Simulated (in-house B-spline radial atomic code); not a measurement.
**Solving the quasi-particle equation for 6p up of Pa8+**

Configuration [Xe] 4f14 5d10 6s2 6p3, highest spin, start HSE06; correlation leaves out the 3 deepest shells. Computed with a B-spline radial code for spherical atoms: all electrons, scalar-relativistic (spin-free one-electron X2C), finite nucleus, each spin shell either full or empty, empty states to l = 9 with an (l + 1/2)⁻⁴ tail; G0W0 by contour deformation at full frequency.

Spin-orbit coupling, left out, splits p levels strongly here.

Spin-orbit coupling splits this shell strongly; the level is its average.

At the mean-field level ε = -112.643 eV the matrix elements are Σx = -30.333 eV, v_xc = -25.288 eV and Σc(ε) = -1.198 eV, and the slope of the correlation self-energy is dΣc/dω = -0.0400. The quasi-particle energy solves E = ε + Σx − v_xc + Σc(E).

Q: What does the linearised equation give?

A: Z = 1/(1 − dΣc/dω) = 1/1.0400 = 0.9615. The first-order shift is Σx − v_xc + Σc(ε) = -30.333 − (-25.288) + (-1.198) = -6.243 eV, so E ≈ ε + Z × shift = -112.643 + 0.9615 × (-6.243) = -118.646 eV.

Q: How does that compare with the full solution and with static screening?

A: Solving the equation at full frequency dependence gives E = -118.621 eV, where Σc = -0.934 eV and the weight is 0.952; the linearised value is off by 24 meV. Leaving Z out would give -118.886 eV. Static COHSEX puts -3.252 eV in place of Σc and gives -120.940 eV, 2.32 eV deeper.

Run time: the run behind this needed 9.5 s of wall time on one thread of Intel Xeon Platinum 8488C (Sapphire Rapids). The host was shared with other jobs.
